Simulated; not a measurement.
Two isomers of CH6AlNO: A = `C[O][AlH][NH2]`, B = `[CH3][Al]([NH2])[OH]`.

Program: an electronic-structure code. Geometries: PBE0-D4/def2-TZVP. ΔE: electronic, gas phase. CCSD(T)/CBS is the MP2 limit (def2-TZVPP, def2-QZVPP) plus CCSD(T) − MP2 in def2-TZVPP, frozen cores. This one scheme is used for every species. DFT in def2-TZVPP. One conformer a species, not always the lowest.

A:

Z-matrix (Å, degrees):
```
C
O 1 1.395
H 1 1.096 2 110.3
H 1 1.098 2 112.7 3 120.6
H 1 1.096 2 110.3 3 -118.9
Al 2 1.687 1 134.7 3 -120.0
N 6 1.761 2 117.3 1 179.8
H 6 1.579 2 121.5 1 -0.3
H 7 1.007 6 125.2 2 -0.0
H 7 1.006 6 124.2 2 179.9
```

B:

```xyz
10

C     0.772   -0.212   -1.448
Al    0.102    0.158    0.335
N    -1.529   -0.316    0.835
O     1.129    0.964    1.425
H     1.714   -0.766   -1.405
H     0.979    0.717   -1.989
H     0.067   -0.794   -2.046
H    -2.182   -0.796    0.236
H    -1.946   -0.155    1.737
H     0.894    1.199    2.320
```

**Question.** Which isomer does CCSD(T)/CBS put lower? Give the gap. (An estimate is asked.)

**Answer.** The calculation gave: B, by 25.7 kcal/mol.

**Question.** Give E(B) − E(A) in kcal/mol with B2PLYP, BLYP-D4, HF/def2-TZVPP, PBE-D4, PBE0-D4, ωB97M-V, CCSD(T)/def2-SVP. (Best estimate.)

**Answer.** The calculation gave: B2PLYP -24.1, BLYP-D4 -23.0, HF/def2-TZVPP -20.2, PBE-D4 -24.4, PBE0-D4 -24.5, ωB97M-V -24.8, CCSD(T)/def2-SVP -19.3. None reverses the order clearly.

Largest T1 diagnostic: 0.011.

At CCSD(T), def2-SVP lies +6.4 kcal/mol from the extrapolated value and def2-TZVPP +1.0 kcal/mol. Leaving LDA and LC-ωPBE aside and taking each functional with its dispersion term where it has one, the values, not all of them listed here, spread over 2.7 kcal/mol, from r2SCANh-D4 to B97M-V.

Wall-clock times of runs on species here (10 atoms): BLYP-D4/def2-TZVPP single point (2 runs), 2.2 to 2.9 s each; r2SCANh-D4/def2-TZVPP single point (2 runs), 4.1 to 7.5 s each; MP2/def2-QZVPP single point, 17 s; PBE0-D4/def2-TZVP vibrational analysis, 2.2 min. They ran on 2 threads (processor not recorded). The program was a development build.
